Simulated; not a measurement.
Reaction (ligand exchange at a B–N bond): `O/C=N/BF` + dimethylamine → `CN(C)BF` + `N=CO`

Calculated with an electronic-structure code (gas phase, PBE0-D4/def2-TZVP geometries, no zero-point term in ΔE). CBS: MP2 limit from def2 TZ/QZ plus the TZ coupled-cluster correction, frozen cores. This one scheme is used for every species. Functionals use def2-TZVPP. One conformer a species, not always the lowest.

| level | ΔE (eV) |
| --- | --- |
| BHLYP | -0.53 |
| MP2/def2-QZVPP | -0.62 |

Q: What does CCSD(T)/CBS give? (Best estimate.)

A: The calculation gave: -0.63 eV. The listed levels differ from it by 0.10, 0.01 eV.

Q: What do rigid-rotor, harmonic-oscillator terms from PBE0-D4/def2-TZVP frequencies (298.15 K, 1 bar) make of the CCSD(T)/CBS value? (Best estimate.)

A: Computed: ΔZPE = +0.02 eV, ΔH = -0.62 eV, ΔS = -15 J/(mol·K), ΔG = -0.57 eV.

Largest T1 diagnostic among the species: 0.015.

Leaving LDA and LC-ωPBE aside and taking each functional with its dispersion term where it has one, the values, not all of them listed here, spread over 0.08 eV, from PBE-QIDH to BLYP-D4. LDA lies −0.08 eV from PBE without D4. From BLYP to BHLYP (50 % exact exchange), in def2-TZVPP and without D4, ΔE moves by −0.07 eV.

CCSD(T)/CBS has its own doubt, a few kJ/mol and more with outer-core shells, so smaller differences from it don't rank the levels.

Wall-clock times of runs on species here (6 to 12 atoms): BLYP-D4/def2-TZVPP single point (4 runs), 0.75 to 1.6 s each on 2 to 4 threads; CCSD(T)/def2-QZVPP single point, 9.2 min on 2 threads. They ran on Arm Neoverse V2 or Intel Xeon 6975P-C (where recorded). Some hosts were shared, and the program was a development build.
